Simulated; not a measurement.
A set of 12 reactions (group exchange), with CCSD(T)/CBS values in kJ/mol:

| reaction | ΔE |
| --- | --- |
| `C=C(C)C(C)=O` + `[GaH3]` → `C[C](=O)[GaH2]` + `C=CC` | 18.6 |
| `[InH2][CH2]N1[SiH2][SiH2]1` + `[SiH3][SiH3]` → `[SiH3][SiH2][InH2]` + `CN1[SiH2][SiH2]1` | -65.4 |
| `C[O][Ge]([F])([Cl])[SeH]` + `N=CCl` → `N=C(Cl)[SeH]` + `C[O][GeH]([F])[Cl]` | 101.4 |
| `C=N/C(F)=C/[SiH3]` + `[CH3][AlH2]` → `[AlH2][CH2][SiH3]` + `C=NC(=C)F` | -6.8 |
| `C[SiH2][Se]C` + `CC` → `CC[Se]C` + `C[SiH3]` | 102.6 |
| `C[SiH2][Se]C=O` + `CC` → `CC[Se][SiH2]C` + `C=O` | 42.0 |
| `OC(F)CF` + `[SiH3]CS` → `FC[SiH2]CS` + `OCF` | 4.2 |
| `[AlH2][N]1C[SiH2]1` + `N/C=C/C=O` → `N/[C]([AlH2])=C\C=O` + `C1N[SiH2]1` | 127.0 |
| `[SiH3]CS` + `NC(F)S` → `F[SiH2]CS` + `NCS` | -189.3 |
| `COB(C)[SeH]` + `C/C=C\F` → `C/C=C(\F)[SeH]` + `CBOC` | 114.2 |
| `C[SiH](F)[GeH3]` + `[SiH3]Cl` → `C[SiH](F)[SiH2]Cl` + GeH₄ | 18.2 |
| `[CH3][GeH2][BH][AlH2]` + `CBC=O` → `CBC(C)=O` + `[AlH2][BH][GeH3]` | -8.6 |

Computed with an electronic-structure code on PBE0-D4/def2-TZVP structures; ΔE is electronic, products minus reactants. CBS: MP2 limit from def2 TZ/QZ plus the TZ coupled-cluster correction, frozen cores. This one scheme is used for every species. Double bonds are as drawn, so ΔE can hold a change between cis and trans. Functionals use def2-TZVPP. Elements past krypton have def2 core potentials. For Ga, Ge, In, Se outer-core shells are correlated without core-valence functions, which leaves a few kJ/mol of doubt a bond. Scalar relativity is left out up to krypton. One conformer a species, not always the lowest.

Q: Give the mean, mean absolute and largest difference (level minus CCSD(T)/CBS, kJ/mol) for: PBE-D4, r2SCAN-D4, PBE0-D4, ωB97X-V, ωB97M-V, r2SCAN, PBE0, HF/def2-TZVPP, MP2/def2-TZVPP, SCS-MP2/def2-TZVPP, HF/def2-QZVPP, MP2/def2-QZVPP, HF/CBS(def2), MP2/CBS(def2). (Best estimate.)

A: The calculation gave: 
| level | mean | mean absolute | largest |
| --- | --- | --- | --- |
| PBE-D4 | -0.4 | 9.1 | 25.4 |
| r2SCAN-D4 | 1.8 | 6.6 | 22.8 |
| PBE0-D4 | 0.4 | 6.0 | 17.2 |
| ωB97X-V | 0.3 | 4.3 | 13.9 |
| ωB97M-V | 0.6 | 3.1 | 10.4 |
| r2SCAN | 1.7 | 6.7 | 24.0 |
| PBE0 | 0.1 | 6.2 | 17.1 |
| HF/def2-TZVPP | 1.6 | 6.1 | 16.0 |
| MP2/def2-TZVPP | 1.3 | 2.8 | 7.3 |
| SCS-MP2/def2-TZVPP | 0.5 | 3.6 | 6.3 |
| HF/def2-QZVPP | 1.2 | 6.3 | 17.2 |
| MP2/def2-QZVPP | 0.9 | 2.9 | -7.5 |
| HF/CBS(def2) | 1.1 | 6.4 | 17.4 |
| MP2/CBS(def2) | 0.9 | 3.1 | -9.0 |

The largest T1 diagnostic in the set is 0.017, for `C[C](=O)[GaH2]` (customary mark 0.02).

CCSD(T)/CBS is a level of theory with its own doubt, and the functionals carry their triple-zeta basis error, so these figures describe this set and don't rank the functionals.

Wall-clock times of runs on species here (4 to 15 atoms): PBE-D4/def2-TZVPP single point (46 runs), 0.4 to 6 s each on 2 to 4 threads, plus one NVIDIA H100 GPU for 3 of the runs; B97M-V/def2-TZVPP single point (34 runs), 1.1 to 18 s each on 2 to 4 threads, plus one NVIDIA H100 GPU for one of the runs; PBE0-D4/def2-TZVP relaxation (45 runs), 2.3 s to 2.2 min each on 2 to 4 threads, plus one NVIDIA H100 GPU for 3 of the runs; PBE0-D4/def2-TZVP vibrational analysis (34 runs), 4 s to 5.1 min each on 2 to 4 threads, plus one NVIDIA H100 GPU for one of the runs. They ran on various AMD EPYC, Arm Neoverse and Intel Xeon processors (where recorded). Some hosts and some GPUs were shared, and the program was a development build.
